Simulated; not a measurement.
Results of a calculation; reference values are marked as such.
Question: Level of theory: scalar-relativistic Kohn-Sham, PBE, spin-polarised, spherical densities, finite nucleus; open shells are filled with parallel spins first (spin-orbit coupling, left out, can overturn this in heavy ions); Fermi nuclear charge, rms radius of each element as measured or else 0.836 A^(1/3) + 0.57 fm (a radial shooting solver on a logarithmic mesh with Libxc functionals). Response by self-consistent Sternheimer equations with the Hartree and adiabatic LDA kernel, the relativistic mass of each level held fixed and spin-orbit coupling left out. For heavy and open-shell atoms this level of theory can miss by tens of per cent. Estimate the static dipole polarisabilities of Rf2+ ([Rn] 5f14 7s2) and Ta+ ([Xe] 4f14 5d3 6s1) and the C6 coefficients of the three pairs.

Answer: alpha = 28.19 and 39.75 bohr^3; C6 = 244.5 (Rf2+-Rf2+), 285.4 (Rf2+-Ta+), 340.0 (Ta+-Ta+) hartree bohr^6.

Of two timed runs behind this, the shorter needed 2 s of wall time and the longer 2.5 s, on one thread (processor not recorded).
